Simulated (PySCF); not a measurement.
C2H10AlN, neutral, multiplicity 1. Atoms are numbered in the order given.

```xyz
14

Al     0.5002    -0.1995     0.0000
H      2.0877     0.1440     0.0000
C     -0.2877    -0.8596     1.7061
H      0.0444    -0.2853     2.5989
H      0.0121    -1.9140     1.8942
H     -1.4005    -0.8540     1.7030
C     -0.2877    -0.8596    -1.7061
H      0.0121    -1.9140    -1.8942
H      0.0444    -0.2853    -2.5989
H     -1.4005    -0.8540    -1.7030
N     -0.2075     1.7788     0.0000
H      0.1199     2.2964    -0.8281
H      0.1199     2.2964     0.8281
H     -1.2368     1.8258     0.0000
```

Coordinates come from a PBE-D3(BJ)/def2-SVP optimisation. The structure was generated by enumeration; whether it is a known compound was not checked.

Method: PBE-D3(BJ)/def2-SVP (PySCF).

Frequencies are harmonic and unscaled.

```
mode  ν (cm⁻¹)  IR (km/mol)  moving atoms (share of kinetic energy)
----  --------  -----------  --------------------------------------
1          100          0.1                                  H 99 %
2          108          0.1                                  H 98 %
3          113          0.4                                  H 96 %
4          132          5.0         H 37 %, C 27 %, N 26 %, Al 11 %
5          145          4.7         H 39 %, C 35 %, N 14 %, Al 12 %
6          170          0.9                 H 39 %, Al 32 %, C 25 %
7          388          5.1                 N 52 %, Al 30 %, H 16 %
8          430         20.8                                  H 96 %
9          472         12.8                                  H 94 %
10         506          6.9                           H 88 %, C 9 %
11         542          3.0                 C 60 %, H 25 %, Al 14 %
12         599          0.6                 H 39 %, C 38 %, Al 19 %
13         660          5.1                          H 78 %, C 12 %
14         661          6.1                          H 70 %, C 17 %
15         709        186.8                 H 71 %, C 17 %, Al 11 %
16         724        177.2                 H 66 %, Al 15 %, C 14 %
17         753        295.8                 H 68 %, Al 21 %, C 10 %
18        1164         61.8                          H 81 %, C 15 %
19        1165         34.1                          H 79 %, C 21 %
20        1175         89.9                          H 83 %, N 12 %
21        1376          1.1                                  H 95 %
22        1385          0.8                                  H 95 %
23        1386          0.1                                  H 95 %
24        1391          0.5                                  H 96 %
25        1574         18.3                                  H 95 %
26        1576         19.9                                  H 95 %
27        1778        277.2                                  H 97 %
28        2943         20.4                                  H 97 %
29        2944          7.5                                  H 97 %
30        3031          8.2                           H 91 %, C 9 %
31        3032         38.5                           H 91 %, C 9 %
32        3035          6.7                           H 91 %, C 9 %
33        3035         28.0                           H 91 %, C 9 %
34        3377          8.7                                  H 98 %
35        3499         30.2                           H 92 %, N 8 %
36        3502         32.8                           H 92 %, N 8 %
```
